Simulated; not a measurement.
Values are calculated unless marked as measured or tabulated.
Problem. These are the eigenvalues of the occupied orbitals of an atom or ion with whole-number occupations (eV). Level of theory: scalar-relativistic Kohn-Sham, PBEsol, spin-polarised, spherical densities, finite nucleus; Fermi nuclear charge, rms radius of each element as measured or else 0.836 A^(1/3) + 0.57 fm (a radial shooting solver on a logarithmic mesh with Libxc functionals).

| orbital | eigenvalue |
|---|---|
| 1s up | -106097.3 |
| 1s down | -106097.3 |
| 2s up | -21146.93 |
| 2s down | -21144.28 |
| 2p up | -18146.46 |
| 2p down | -18144.20 |
| 3s up | -6727.588 |
| 3s down | -6726.125 |
| 3p up | -5880.663 |
| 3p down | -5879.063 |
| 3d up | -5106.221 |
| 3d down | -5103.941 |
| 4s up | -2941.500 |
| 4s down | -2935.747 |
| 4p up | -2637.245 |
| 4p down | -2631.613 |
| 4d up | -2332.631 |
| 4d down | -2326.956 |

Which element is it, and in what charge state? The configuration may be excited. Open shells, if any, are filled with parallel spins first.

Solution. Z = 88, radium, charge +44: Ra44+ in [Kr] 4d8. The list shows which subshells hold electrons but not how many an open one holds; the 1s level, -3899 hartree, gives Z - s = 88.3 by -(Z - s)^2/2, which with screening and relativity narrows Z to a few neighbours, and the depths of the outer levels then fix element, charge and occupations together.

Timing: the run behind this took 0.19 s (wall time) on one thread (processor not recorded).
